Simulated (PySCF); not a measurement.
**How methods differ on the ionisation energy of No(66+)**

No(66+) [Kr] (1S) → No(67+) [Ar] 3d10 4s2 4p5 (2P), as a difference of total energies. Computed with PySCF 2.14 in an uncontracted even-tempered set (17 s from 11 bohr⁻², ratio 2.5; 14 p from 15 bohr⁻², ratio 2.5; 7 d from 26 bohr⁻², ratio 2.5; 4 f from 72 bohr⁻², ratio 2.7; 4 g from 110 bohr⁻², ratio 2.7), with scalar relativity by spin-free X2C-1e. Correlated levels: outer shells: [Ne] frozen; virtual orbitals above 40 to 60 times the deepest correlated orbital energy dropped. The calculations carry no spin-orbit coupling.

```json
{"method": "UHF", "ionisation energy (eV)": "5003.0"}
{"method": "LDA", "ionisation energy (eV)": "5004.6"}
{"method": "PBE", "ionisation energy (eV)": "5003.9"}
{"method": "PBE0", "ionisation energy (eV)": "5004.2"}
{"method": "r2SCAN", "ionisation energy (eV)": "5005.1"}
{"method": "BLYP", "ionisation energy (eV)": "5004.1"}
{"method": "TPSS", "ionisation energy (eV)": "5004.2"}
{"method": "MP2 (outer shells)", "ionisation energy (eV)": "5004.8"}
{"method": "SCS-MP2 (outer shells)", "ionisation energy (eV)": "5004.5"}
```

A first-order spin-orbit estimate (lowest level to lowest level, LS coupling) adds -153.4 eV.

Breit and QED terms and the two-electron picture change are absent.

For comparison: 4850 ± 40 eV (theoretical estimate listed by NIST; NIST Atomic Spectra Database, ionization energies).
